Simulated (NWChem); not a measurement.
|  | SMILES | formula | geometry optimised at |
|---|---|---|---|
| A | [NH]=[W](=[NH])([OH])[Cl] | WN2H3OCl | PBE0/def2-SVP |
| B | [Al]([I])([F])[I] | AlI2F | PBE-D3(BJ)/def2-SVP |
| C | [Cl][Mo]([Cl])(=[NH])=[S] | MoNHSCl2 | PBE0/def2-SVP |
| D | [F][Nb]([F])([F])([Cl])[F] | NbClF4 | PBE0/def2-SVP |

### Question
Rank by dipole moment, lowest first, as NWChem gives it at B3LYP/def2-SVP; def2 core potentials past Kr. Flexible species stand in one conformer each, which need not be the lowest.

### Answer
B (0.95 D), D (1.33 D), C (2.01 D), A (3.49 D)
